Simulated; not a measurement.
input.yaml

```yaml
crystal:
  periodic: [false, false, false]
  atoms:
    - { symbol: Zn, position_ang: [0.915645, -0.392069, -0.439561] }
    - { symbol: O, position_ang: [-0.227634, 0.225877, 2.233456] }
    - { symbol: H, position_ang: [-0.650573, -0.617098, 2.48631] }
    - { symbol: O, position_ang: [-0.407567, -0.186137, -1.62325] }
    - { symbol: H, position_ang: [-0.117544, -0.489224, -2.504722] }
    - { symbol: Br, position_ang: [2.810892, -0.832254, 0.940029] }
    - { symbol: H, position_ang: [0.719782, 0.065805, 2.481438] }
basis:
  gaussian: { orbitals: def2-SVP }
hamiltonian:
  xc: pbe
  dispersion: d4
relax:
  f_tol: 0.03
  max_steps: 50
```

Run as:

```bash
$ dft run input.yaml --threads 2 --pin off --max-ram 3072MiB --backend cpu --events-out ev --progress --plain --runs-dir out
```

Hardware: 2 threads of Arm Neoverse V1 (shared host).

Task: Roughly how long does this run take, and how much memory?

Result: 58 s, with a peak of 0.15 GiB, for 30 ionic steps.
